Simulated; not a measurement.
Values are calculated unless marked as measured or tabulated.
Si4+, configuration [He] 2s1.75 2p6 3d0.25 (fractional occupations, a model configuration).

Level of theory: non-relativistic Kohn-Sham, PBE, spin-polarised, spherical densities, point nucleus; open shells are filled with parallel spins first (a radial shooting solver on a logarithmic mesh with Libxc functionals).

Energy parts (eV):
| part | energy |
|---|---|
| total | -7725.990 |
| kinetic | 7716.607 |
| electron-nucleus | -17833.491 |
| Hartree | 2912.037 |
| exchange-correlation | -521.144 |

Orbitals (lengths in bohr, moments of r in powers of bohr; r(max) is where P^2 peaks):
| orbital | occ. | eigenvalue (eV) | r(max) | <r> |
|---|---|---|---|---|
| 1s up | 1 | -1844.260 | 0.07295 | 0.1116 |
| 1s down | 1 | -1843.847 | 0.07296 | 0.1116 |
| 2s up | 1 | -197.4343 | 0.4535 | 0.5625 |
| 2s down | 0.75 | -196.5388 | 0.4536 | 0.5628 |
| 2p up | 3 | -154.4767 | 0.3850 | 0.5265 |
| 2p down | 3 | -153.6712 | 0.3847 | 0.5264 |
| 3d up | 0.25 | -31.3233 | 1.749 | 2.085 |

The highest occupied level is 3d up at -31.323 eV. Summed over all electrons, <r^2> = 4.041 bohr^2, which gives a Langevin (diamagnetic) susceptibility term of -3.2 x 10^-6 cm^3/mol. The electron density at the nucleus is 1749 e/bohr^3.

Run time: the run behind this needed 0.12 s on one thread (processor not recorded).
